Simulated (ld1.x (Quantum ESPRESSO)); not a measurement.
**Pa RRKJ: all-electron and pseudo phase curves**

```json
{
  "Element": "protactinium (Pa)",
  "Generator": "ld1.x (Quantum ESPRESSO) 7.5",
  "Type": "norm-conserving RRKJ (Kleinman–Bylander form)",
  "Functional": "PBE",
  "Relativity": "fully relativistic",
  "Frozen core": "[Xe] 4f14 5d10",
  "Valence charge": "13",
  "Reference configuration": "5f2 6s2 6p6 6d1 7s2 7p0",
  "Partial waves": "6s (bound): rc 1.80 bohr; 6p (bound): rc 2.35 bohr; 6d (bound): rc 4.20 bohr; 5f (bound): rc 1.10 bohr",
  "Local potential": "all-electron potential smoothed inside 3.50 bohr (lloc = -1)",
  "Core correction": "none",
  "rho0": "0.001"
}
```

Open shells are filled in proportion to 2j + 1 (rel_dist='average').

Occupied shells without a wave of their own: 7s. They enter only through the test configuration that unscreens the potential.

The phase is arctan(r·u′/u) with u = r·R(r), unwrapped; energies in Ry, scanned from -5 to 5 Ry. A pole is an energy at which the radial function vanishes at the test radius. The pseudo phase is shifted by a multiple of π to meet the all-electron one at the reference energy, and phase errors are pseudo minus all-electron; the curves can meet again beyond the range given. Levels narrower than the energy grid can be missing from the lists of poles. n/a: not evaluated, since a narrow level or a reset projector energy made the automatic matching unsafe.

```
channel  radius (bohr)  reference energy (Ry)  poles, all-electron      poles, pseudo  unbroken range about the reference energy with phases within 0.05 rad  phase error 1 Ry above the reference energy (rad)
      s           4.57                  -3.34           0.17, 3.08   0.17, 1.78, 4.43                                                             below -0.6                                             +0.000
   p1/2           4.57                  -2.09           0.68, 3.74         0.78, 3.89                                                                    n/a                                                n/a
   p3/2           4.57                  -1.50    -1.48, 0.99, 4.26  -1.48, 1.03, 3.96                                                             below -0.1                                             +0.004
   d3/2           4.57                  -0.20          -0.03, 2.12        -0.03, 2.27                                                              below 0.6                                             +0.179
   d5/2           4.57                  -0.16           0.04, 2.21         0.04, 2.32                                                              below 0.7                                             +0.117
   f5/2           4.57                  -0.19    -0.18, 1.54, 4.18        -0.18, 1.73                                                              below 0.4                                             +0.190
   f7/2           4.57                  -0.14    -0.12, 1.56, 4.21        -0.12, 1.75                                                              below 0.4                                             +0.160
```

A Bessel basis up to 400 Ry misses an occupied level by 0.04 Ry, so cutoffs and ghosts were not judged.

Phases in the s channel:

```
E (Ry)  all-electron  pseudo
 -5.00         1.468   1.468
 -4.74         1.465   1.465
 -4.48         1.462   1.462
 -4.22         1.458   1.458
 -3.96         1.454   1.454
 -3.70         1.449   1.449
 -3.44         1.443   1.443
 -3.18         1.439   1.439
 -2.92         1.432   1.432
 -2.66         1.424   1.424
 -2.40         1.414   1.414
 -2.14         1.402   1.402
 -1.88         1.386   1.387
 -1.62         1.365   1.366
 -1.36         1.335   1.336
 -1.10         1.286   1.289
 -0.84         1.189   1.197
 -0.58         0.876   0.921
 -0.32        -0.771  -0.619
 -0.06        -1.426  -1.407
  0.20        -1.582  -1.584
  0.46        -1.669  -1.692
  0.72        -1.753  -1.832
  0.98        -1.878  -2.369
  1.24        -2.198  -4.287
  1.50        -3.478  -4.600
  1.76        -4.303  -4.707
  2.02        -4.508  -4.785
  2.28        -4.595  -4.882
  2.54        -4.646  -5.114
  2.80        -4.682  -6.548
  3.06        -4.710  -7.519
  3.32        -4.736  -7.687
  3.58        -4.761  -7.756
  3.84        -4.789  -7.797
  4.10        -4.825  -7.825
  4.36        -4.878  -7.848
  4.62        -4.979  -7.868
  4.88        -5.275  -7.888
```

The run behind this took 12 s (wall time) on one thread (processor not recorded).
